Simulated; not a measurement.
`[CH3][Al-]([CH3])([F])[AsH3+]` → Al• + As• + 2 C• + F• + 9 H•  (atomization)

Calculated with an electronic-structure code (gas phase, PBE0-D4/def2-TZVP geometries, no zero-point term in ΔE). CCSD(T)/CBS adds triple-zeta CCSD(T) − MP2 to the extrapolated MP2 energy (def2 sets, frozen cores). This one scheme is used for every species, atoms too. Functionals use def2-TZVPP. Open shells (•) are unrestricted, without spin–orbit coupling. Spin–orbit coupling would lower the free atoms: a little for Al, C, F. Bonds to As are less sure, by a few kJ/mol each and by 10 to 20 or more in all where they break to atoms, as the def2 sets lack core-valence functions. Scalar relativity is left out up to krypton.

```json
{"level": "PBE0-D4", "ΔE (kJ/mol)": "4694.1"}
{"level": "MP2/def2-SVP", "ΔE (kJ/mol)": "4473.3"}
```

Problem. What does CCSD(T)/CBS give? (Best estimate.)

Solution. Computed: +4731.4 kJ/mol. The listed levels differ from it by -37.3, -258.1 kJ/mol.

Problem. What do rigid-rotor, harmonic-oscillator terms from PBE0-D4/def2-TZVP frequencies (298.15 K, 1 bar) make of the CCSD(T)/CBS value? (Estimate.)

Solution. Computed: ΔZPE = -256.1 kJ/mol, ΔH = +4530.4 kJ/mol, ΔS = 1408 J/(mol·K), ΔG = +4110.6 kJ/mol. Open shells count their whole term as degenerate.

Largest T1 diagnostic among the species: 0.018.

From BLYP to BHLYP (50 % exact exchange), in def2-TZVPP and without D4, ΔE moves by −51.5 kJ/mol: exact exchange takes away binding that semilocal exchange gives to molecules. The D4 term adds +44.6 kJ/mol with B3LYP and +24.1 kJ/mol with PBE0; it sums over pairs of atoms, weighted by their polarisabilities, and B3LYP, whose exchange is more repulsive, gets the larger term. At CCSD(T), def2-SVP lies −260.6 kJ/mol from the extrapolated value and def2-TZVPP −106.8 kJ/mol: correlation converges slowly with the basis, and small sets miss more of it in the bonded molecule than in its fragments.

B3LYP here is the variant with VWN-RPA as its local correlation; programs differ in this.

For atomizations the MP2-based limit and the directly extrapolated one differ by several kJ/mol either way, and by 10 to 25 for some Ge, Se and Sn compounds, so smaller differences from it don't rank the levels.

Wall-clock times of runs on species here (14 atoms): CCSD(T)/def2-SVP single point, 7.5 s on one NVIDIA H100 GPU, with 2 threads; PBE0-D4/def2-TZVPP single point, 12 s on 2 threads; CCSD(T)/def2-TZVPP single point, 13 s on one NVIDIA H100 GPU, with 2 threads; PBE0-D4/def2-TZVP vibrational analysis, 2.3 min on one NVIDIA H100 GPU, with 2 threads; PBE0-D4/def2-TZVP relaxation, 2.5 min on one NVIDIA H100 GPU, with 2 threads. The processor wasn't recorded. Some GPUs were shared with other jobs. The program was a development build.
